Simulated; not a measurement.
Ta, 73 electrons, occupied as [Kr] 4d10 4f14 5s2 5p5.5 5d3 6s2 6p0.5 (fractional occupations, a model configuration). All-electron calculation, scalar-relativistic Kohn-Sham, Wu-Cohen GGA, spin-unpolarised, spherical densities, point nucleus. Program: a radial shooting solver on a logarithmic mesh with Libxc functionals.

Radial electron density D(r) = 4 pi r^2 rho(r):

| r (bohr) | D(r) (e/bohr) |
|---|---|
| 0.0008086 | 5.219 |
| 0.001114 | 8.574 |
| 0.001533 | 13.85 |
| 0.002095 | 21.61 |
| 0.002885 | 33.04 |
| 0.003973 | 48.36 |
| 0.005471 | 66.70 |
| 0.007535 | 84.88 |
| 0.01029 | 97.14 |
| 0.01418 | 98.91 |
| 0.01952 | 91.57 |
| 0.02688 | 89.22 |
| 0.03702 | 106.8 |
| 0.05058 | 130.7 |
| 0.06965 | 126.9 |
| 0.09592 | 104.0 |
| 0.1321 | 113.4 |
| 0.1819 | 116.5 |
| 0.2485 | 73.62 |
| 0.3422 | 65.01 |
| 0.4713 | 71.00 |
| 0.6491 | 41.06 |
| 0.8939 | 20.19 |
| 1.231 | 11.91 |
| 1.682 | 5.484 |
| 2.316 | 2.430 |
| 3.189 | 1.323 |
| 4.392 | 0.5162 |
| 6.048 | 0.1157 |
| 8.263 | 0.01923 |
| 11.38 | 0.001962 |

D(r) has 4 maxima, at r = 0.0127, 0.0575, 0.160, 0.428 bohr, and minima at 0.0242, 0.104, 0.301 bohr, inside which lie 1.90, 11.08, 29.80 electrons.

Time and hardware: the run behind this took 0.28 s of wall time on one thread of Intel Xeon Platinum 8259CL. The host was shared with other jobs.
